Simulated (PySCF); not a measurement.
Geometries of 4 isomers of C3H9BO, from PBE0-D3(BJ)/def2-SVP geometry optimisation, gas phase in PySCF 2.14.0. One conformer each, no zero-point energy, no frequencies.

Question: Which isomer lies lowest at this level?
A.
```xyz
14
angstrom
C     -1.274   -1.154   -0.147
B     -0.249   -0.028    0.247
C     -0.695    1.452    0.489
C      1.265   -0.418    0.422
O      2.091    0.668    0.756
H     -1.725   -0.897   -1.123
H     -2.120   -1.162    0.562
H     -0.862   -2.172   -0.216
H     -1.727    1.691    0.198
H     -0.586    1.645    1.574
H      0.012    2.154    0.018
H      1.578   -0.923   -0.520
H      1.293   -1.229    1.188
H      2.998    0.358    0.823
```
B.
```xyz
14
angstrom
B     -2.516   -0.708    0.891
O     -1.575    0.230    1.055
C     -0.485    0.395    0.172
C      0.819    0.046    0.860
C      2.029    0.304   -0.022
H     -3.391   -0.765    1.723
H     -2.471   -1.458   -0.065
H     -0.475    1.451   -0.147
H     -0.631   -0.228   -0.729
H      0.887    0.630    1.793
H      0.785   -1.015    1.161
H      2.004   -0.313   -0.934
H      2.081    1.359   -0.338
H      2.964    0.072    0.509
```
C.
```xyz
14
angstrom
C     -2.109    0.560    0.084
C     -0.615    0.321    0.264
B      0.060   -0.592   -0.830
O      1.376   -0.899   -0.824
C      2.267   -0.432    0.156
H     -2.673   -0.384    0.140
H     -2.328    1.003   -0.900
H     -2.521    1.235    0.850
H     -0.410   -0.125    1.257
H     -0.068    1.284    0.292
H     -0.563   -1.077   -1.752
H      3.261   -0.854   -0.050
H      1.959   -0.741    1.169
H      2.346    0.668    0.141
```
D.
```xyz
14
angstrom
B     -0.502   -1.041   -1.744
O     -0.454   -0.968   -0.163
C     -0.006   -0.020    0.490
C     -0.030   -0.111    1.975
C      0.545    1.179   -0.180
H      0.992    0.007    2.370
H     -0.623    0.722    2.385
H     -0.453   -1.070    2.297
H     -0.224    1.579   -0.864
H      1.361    0.856   -0.849
H      0.890    1.944    0.525
H      0.666   -0.926   -2.110
H     -1.180   -0.076   -2.092
H     -1.000   -2.120   -1.997
```

Answer: C. That is `O(C)BCC`, 5.4 kcal/mol below the next.

```csv
SMILES,atoms numbered as above,E (Eh),relative (kcal/mol),relative (kJ/mol),dipole (D)
CCBOC,[CH3:1][CH2:2][BH:3][O:4][CH3:5],-219.42440,0.0,0.0,2.01
BOCCC,[BH2:1][O:2][CH2:3][CH2:4][CH3:5],-219.41574,5.4,22.7,1.94
CB(C)CO,[CH3:1][B:2]([CH3:3])[CH2:4][OH:5],-219.39133,20.8,86.8,1.41
[H]B([H])([H])<-O=C(C)C,–,-219.37055,33.8,141.4,6.42
```

Timing: 4 timed runs behind this (PBE0-D3(BJ)/def2-SVP geometry optimisation; inputs of 14 atoms) took 24 to 86 s of wall time each, on one thread of various AMD EPYC and Arm Neoverse processors. The hosts were shared, so the times are rough.
